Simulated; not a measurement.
Reactions of FGaH4OSi (`[OH][GaH][SiH2]F`).

Gas-phase electronic energies from the program, PBE0-D4/def2-TZVP geometries. CBS: MP2 limit from def2 TZ/QZ plus the TZ coupled-cluster correction, frozen cores. This one scheme is used for every species. Functionals use def2-TZVPP. B3LYP here is the variant with VWN-RPA as its local correlation; programs differ in this. def2 core potentials past Kr. For Ga, Ge, In outer-core shells are correlated without core-valence functions, which leaves a few kJ/mol of doubt a bond. Scalar relativity is left out up to krypton. One conformer a species, not always the lowest.

```json
{"reaction": "`[OH][GaH][SiH2]F` + Cl₂ → `[OH][GaH][Cl]` + `F[SiH2]Cl`", "HF/CBS(def2) (kcal/mol)": "-104.3", "MP2/CBS(def2) (kcal/mol)": "-100.6", "CCSD/CBS(def2) (kcal/mol)": "-96.3", "B3LYP-D4 (kcal/mol)": "-91.9"}
{"reaction": "`[OH][GaH][SiH2]F` + `O[SiH2]F` → `F[SiH2]O[SiH2]F` + `[OH][GaH2]`", "HF/CBS(def2) (kcal/mol)": "-36.8", "MP2/CBS(def2) (kcal/mol)": "-30.5", "CCSD/CBS(def2) (kcal/mol)": "-29.9", "B3LYP-D4 (kcal/mol)": "-28.6"}
{"reaction": "`[OH][GaH][SiH2]F` + `OCO` → `OCO[SiH2]F` + `[OH][GaH2]`", "HF/CBS(def2) (kcal/mol)": "-29.4", "MP2/CBS(def2) (kcal/mol)": "-25.4", "CCSD/CBS(def2) (kcal/mol)": "-24.2", "B3LYP-D4 (kcal/mol)": "-23.3"}
{"reaction": "`[OH][GaH][SiH2]F` + `[NH2][InH2]` → `[OH][GaH][NH][InH2]` + `F[SiH3]`", "HF/CBS(def2) (kcal/mol)": "-14.5", "MP2/CBS(def2) (kcal/mol)": "-16.0", "CCSD/CBS(def2) (kcal/mol)": "-13.3", "B3LYP-D4 (kcal/mol)": "-10.2"}
{"reaction": "`[OH][GaH][SiH2]F` + `N[SiH3]` → `F[SiH2]N[SiH3]` + `[OH][GaH2]`", "HF/CBS(def2) (kcal/mol)": "-21.7", "MP2/CBS(def2) (kcal/mol)": "-19.7", "CCSD/CBS(def2) (kcal/mol)": "-18.4", "B3LYP-D4 (kcal/mol)": "-17.1"}
{"reaction": "`[OH][GaH][SiH2]F` + `[GaH3]` → `[OH][GaH][GaH2]` + `F[SiH3]`", "HF/CBS(def2) (kcal/mol)": "-10.0", "MP2/CBS(def2) (kcal/mol)": "-10.0", "CCSD/CBS(def2) (kcal/mol)": "-9.6", "B3LYP-D4 (kcal/mol)": "-8.5"}
{"reaction": "`[OH][GaH][SiH2]F` + `[OH][GeH3]` → `F[SiH2][O][GeH3]` + `[OH][GaH2]`", "HF/CBS(def2) (kcal/mol)": "-36.8", "MP2/CBS(def2) (kcal/mol)": "-31.4", "CCSD/CBS(def2) (kcal/mol)": "-30.5", "B3LYP-D4 (kcal/mol)": "-29.1"}
{"reaction": "`[OH][GaH][SiH2]F` + H₂O → `[OH][GaH][OH]` + `F[SiH3]`", "HF/CBS(def2) (kcal/mol)": "-19.1", "MP2/CBS(def2) (kcal/mol)": "-15.6", "CCSD/CBS(def2) (kcal/mol)": "-14.1", "B3LYP-D4 (kcal/mol)": "-13.0"}
{"reaction": "`[OH][GaH][SiH2]F` + PH₃ → `F[SiH2]P` + `[OH][GaH2]`", "HF/CBS(def2) (kcal/mol)": "-3.3", "MP2/CBS(def2) (kcal/mol)": "-3.9", "CCSD/CBS(def2) (kcal/mol)": "-2.5", "B3LYP-D4 (kcal/mol)": "-1.7"}
{"reaction": "`[OH][GaH][SiH2]F` + H₂O → `O[SiH2]F` + `[OH][GaH2]`", "HF/CBS(def2) (kcal/mol)": "-31.6", "MP2/CBS(def2) (kcal/mol)": "-26.2", "CCSD/CBS(def2) (kcal/mol)": "-25.3", "B3LYP-D4 (kcal/mol)": "-24.5"}
```

Problem. Give the CCSD(T)/CBS values in the same order. (An estimate is asked.)

Solution. The program gave: -95.3, -29.1, -23.7, -13.5, -18.1, -9.4, -29.9, -13.8, -2.6, -24.6 kcal/mol.

Largest T1 diagnostic: 0.016, for `[NH2][InH2]`.

Wall times of runs on species here (2 to 10 atoms): PBE0-D4/def2-TZVPP single point (22 runs), 0.2 to 4.1 s each on 2 to 4 threads; B3LYP-D4/def2-TZVPP single point (22 runs), 0.25 to 7 s each on 2 to 4 threads; PBE0-D4/def2-TZVP relaxation (22 runs), 0.8 to 38 s each on 2 to 4 threads, plus one NVIDIA H100 GPU for one of the runs; CCSD(T)/def2-TZVPP single point (22 runs), 0.3 s to 4.1 min each on 2 to 4 threads, plus one NVIDIA H100 GPU for one of the runs; PBE0-D4/def2-TZVP vibrational analysis (20 runs), 0.8 s to 3 min each on 2 to 4 threads, plus one NVIDIA H100 GPU for one of the runs. They ran on various AMD EPYC, Arm Neoverse and Intel Xeon processors (where recorded). Some hosts and some GPUs were shared, so the times are rough. The program was a development build.
